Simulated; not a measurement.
Someone meant to run HF/def2-SVP on cadmium atom (Cd), singlet (core potentials on Cd).

The program was given this input:
Input:
```yaml
crystal:
  periodic: [false, false, false]
  atoms:
    - {symbol: Cd, position_ang: [0.00000000, 0.00000000, 0.00000000]}
basis:
  gaussian:
    orbitals: def2-SVP
hamiltonian:
  xc: hf
total_charge: 1
```

It wrote (shortened):

```
Functional definition: HF
220 factors; integrals over basis functions are off by at most 2.6e-4 eV
mean field evaluation 1: about -4532.6985 eV, gradient 3.3e0 eV
mean field evaluation 2: about -4532.7011 eV, gradient 3.3e0 eV
mean field evaluation 4: about -4532.7720 eV, gradient 7.1e-1 eV
mean field evaluation 8: about -4532.7752 eV, gradient 2.5e-4 eV
mean field -4532.77519220 eV, -166.5764158880 hartree, gradient 1.4e-5 eV, S^2 0.750000; 0 other end points of the search recorded, 0 dependent functions left out
reference -4532.77519220 eV, -166.5764158880 hartree; 10, 9 occupied and 21, 22 virtual orbitals, 220 factors
Total energy: -4532.77519220 eV, -166.5764158880 hartree
```

### Question
Diagnose this run.

### Answer
The charge was typed as 1. The run ends without an error, but with the wrong result: -166.57642 Eh against -166.84661 Eh for the correct input (169.5 kcal/mol). Signs: <S^2> 0.75 in place of 0.00. Mend: total_charge 0.
```diff
   xc: hf
-total_charge: 1
```
